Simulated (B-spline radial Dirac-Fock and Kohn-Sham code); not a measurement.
Scattering functions of Db¹⁰¹⁺

System: the Db¹⁰¹⁺ ion, configuration [He] 2s2 (predicted ground configuration).

Input of the calculation (task.json; shells as n, l, electrons):

```json
{"items": [{
  "Z": 105,
  "q": 101,
  "cfg": [[1, 0, 2], [2, 0, 2]],
  "A": 268,
  "rrms": 5.9599,
  "do": ["scatter"],
  "s": [0.0, 0.05, 0.1, 0.15, 0.2, 0.25, 0.3, 0.35, 0.4, 0.45, 0.5, 0.6, 0.7, 0.8, 0.9, 1.0, 1.1, 1.2, 1.4, 1.6, 1.8, 2.0, 2.5, 3.0, 3.5, 4.0, 5.0, 6.0],
  "pz": [0, 0.1, 0.2, 0.3, 0.4, 0.5, 0.6, 0.8, 1.0, 1.2, 1.4, 1.6, 1.8, 2.0, 2.5, 3.0, 4.0, 5.0, 7.0, 10.0, 15.0, 20.0, 30.0, 40.0, 60.0, 100.0],
  "hv_scatter": [1000, 5000, 8047.8, 17479.3, 20000, 30000, 50000, 100000]
}]}
```

Command: `python xray_run.py task.json out`

Method: Dirac-Fock densities. Computed with an atomic code on a B-spline grid. f₀ is the Fourier transform of the spherical electron density, S the Waller-Hartree incoherent function, and s = sin θ/λ. The electron scattering factor follows from the Mott-Bethe formula f_e = 0.023934 Å⁻¹·(Z − f₀)/s².

```
s (Å⁻¹)     f₀      S  f_e (Å)
      0  4.000  0.000        –
   0.05  4.000  0.000  966.934
    0.1  4.000  0.001  241.734
   0.15  3.999  0.002  107.438
    0.2  3.999  0.003   60.434
   0.25  3.998  0.005   38.678
    0.3  3.997  0.007   26.860
   0.35  3.995  0.009   19.734
    0.4  3.994  0.012   15.109
   0.45  3.992  0.015   11.938
    0.5  3.991  0.019    9.670
    0.6  3.987  0.027    6.716
    0.7  3.982  0.036    4.934
    0.8  3.976  0.047    3.778
    0.9  3.970  0.060    2.985
      1  3.963  0.074    2.418
    1.1  3.955  0.089    1.999
    1.2  3.947  0.105    1.680
    1.4  3.928  0.142    1.234
    1.6  3.906  0.183    0.945
    1.8  3.882  0.229    0.747
      2  3.856  0.280    0.605
    2.5  3.779  0.421    0.388
      3  3.689  0.580    0.269
    3.5  3.588  0.750    0.198
      4  3.478  0.925    0.152
      5  3.241  1.268    0.097
      6  2.996  1.576    0.068
```

f₀ starts at the number of electrons, 4. The sum of ⟨r²⟩ over the electrons is 0.005075 bohr². For an ion f_e diverges as s goes to zero, because of the net charge.
